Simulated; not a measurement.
A set of 12 reactions (redistribution), with CCSD(T)/CBS values in kJ/mol:

| reaction | ΔE |
| --- | --- |
| `N[SiH](N)[GeH3]` + `BOCN` → `BO[CH2][GeH3]` + `N[SiH](N)N` | -76.6 |
| `[AlH2][SiH2][GeH3]` + `F[Si](F)(F)[GeH3]` → `[GeH3][SiH2][GeH3]` + `F[Si](F)(F)[AlH2]` | 3.8 |
| `[NH2][Y]([OH])[F]` + `FCC[SiH2]Cl` → `[OH][Y]([F])[Cl]` + `N[SiH2]CCF` | -84.0 |
| `C=C([SiH3])[SiH2]O` + `O=C1C[SiH]1[SiH3]` → `O=C1C[SiH]1[SiH2]O` + `C=C([SiH3])[SiH3]` | 14.0 |
| `NB(F)Br` + `O[SiH2][GeH2][SH]` → `OB(F)Br` + `N[SiH2][GeH2][SH]` | 24.4 |
| `O=C[SiH](Cl)O[SiH3]` + `CC(C)[SiH3]` → `O=C[SiH]([SiH3])Cl` + `CC(C)O[SiH3]` | 178.6 |
| `[NH2][GaH][CH]=O` + `[F][Al]1[CH2][O]1` → `O=[CH][GaH][F]` + `[NH2][Al]1[CH2][O]1` | 48.3 |
| `[OH][Y]([OH])[Cl]` + `CB(N)O` → `[OH][Y]([OH])[OH]` + `CB(N)Cl` | 86.8 |
| `CBN([SiH3])[SiH3]` + `O[SiH]([SiH3])[GeH3]` → `CB[SiH](O)[SiH3]` + `[SiH3][N]([SiH3])[GeH3]` | 140.3 |
| `[F][Zr]([SH])([Cl])[Cl]` + `C[N](C)[In]([SH])[Cl]` → `C[N](C)[Zr]([F])([SH])[Cl]` + `[SH][In]([Cl])[Cl]` | -30.8 |
| `C[O][In]([F])[SH]` + `O[SiH](F)[S][GeH3]` → `C[O][In]([OH])[SH]` + `F[SiH](F)[S][GeH3]` | -9.1 |
| `[F][SnH]([SiH3])[Cl]` + `F[SiH]1[SiH2][SiH2]1` → `[F][Sn]([F])([SiH3])[Cl]` + `[SiH2]1[SiH2][SiH2]1` | 40.7 |

Isolated molecules relaxed with PBE0-D4/def2-TZVP; ΔE leaves out vibrations. CCSD(T)/CBS is the MP2 limit (def2-TZVPP, def2-QZVPP) plus CCSD(T) − MP2 in def2-TZVPP, frozen cores. This one scheme is used for every species. Functionals use def2-TZVPP. B3LYP here is the variant with VWN-RPA as its local correlation; programs differ in this. Elements past krypton have def2 core potentials. For Br, Ga, Ge, In, Sn, Y, Zr outer-core shells are correlated without core-valence functions, which leaves a few kJ/mol of doubt a bond. Scalar relativity is left out up to krypton. One conformer a species, not always the lowest.

Give the mean, mean absolute and largest difference (level minus CCSD(T)/CBS, kJ/mol) for: r2SCAN-D4, B3LYP-D4, ωB97M-V, r2SCAN, PBE0, B3LYP, SCS-MP2/def2-TZVPP, CCSD/def2-TZVPP, CCSD(T)/def2-TZVPP, HF/def2-QZVPP, MP2/def2-QZVPP, HF/CBS(def2), MP2/CBS(def2), CCSD/CBS(def2). (Estimate.)

The calculation gave: 
| level | mean | mean absolute | largest |
| --- | --- | --- | --- |
| r2SCAN-D4 | -0.1 | 4.4 | -10.7 |
| B3LYP-D4 | -0.5 | 4.2 | -12.4 |
| ωB97M-V | 0.2 | 3.0 | -12.0 |
| r2SCAN | -0.1 | 4.5 | -10.9 |
| PBE0 | -0.4 | 6.4 | -20.5 |
| B3LYP | -0.7 | 5.1 | -14.8 |
| SCS-MP2/def2-TZVPP | -1.0 | 3.6 | 9.0 |
| CCSD/def2-TZVPP | -0.3 | 2.5 | 6.4 |
| CCSD(T)/def2-TZVPP | -0.4 | 2.0 | -5.4 |
| HF/def2-QZVPP | -1.1 | 9.9 | 26.3 |
| MP2/def2-QZVPP | 0.1 | 2.8 | 13.5 |
| HF/CBS(def2) | -1.2 | 9.9 | 26.2 |
| MP2/CBS(def2) | 0.3 | 3.0 | 13.4 |
| CCSD/CBS(def2) | 0.1 | 1.5 | 3.1 |

The largest T1 diagnostic in the set is 0.017, for `O=C1C[SiH]1[SiH3]` (customary mark 0.02).

CCSD(T)/CBS is a level of theory with its own doubt, and the functionals carry their triple-zeta basis error, so these figures describe this set and don't rank the functionals.

Wall-clock times of runs on species here (5 to 15 atoms): PBE0-D4/def2-TZVPP single point (48 runs), 1.1 to 9.5 s each on 2 to 4 threads, plus one NVIDIA H100 GPU for 3 of the runs; r2SCAN-D4/def2-TZVPP single point (48 runs), 1.8 to 11 s each on 2 to 4 threads, plus one NVIDIA H100 GPU for 3 of the runs; wB97M-V/def2-TZVPP single point (48 runs), 4 to 31 s each on 2 to 4 threads, plus one NVIDIA H100 GPU for 3 of the runs; CCSD(T)/def2-QZVPP single point (3 runs), 9.5 to 39 s each on one NVIDIA H100 GPU, with 2 threads; PBE0-D4/def2-TZVP relaxation (48 runs), 11 s to 2.6 min each on 2 to 4 threads, plus one NVIDIA H100 GPU for 4 of the runs; PBE0-D4/def2-TZVP vibrational analysis (34 runs), 32 s to 5.9 min each on 2 to 4 threads, plus one NVIDIA H100 GPU for 2 of the runs. They ran on various AMD EPYC, Arm Neoverse and Intel Xeon processors (where recorded). Some hosts and some GPUs were shared, and the program was a development build.
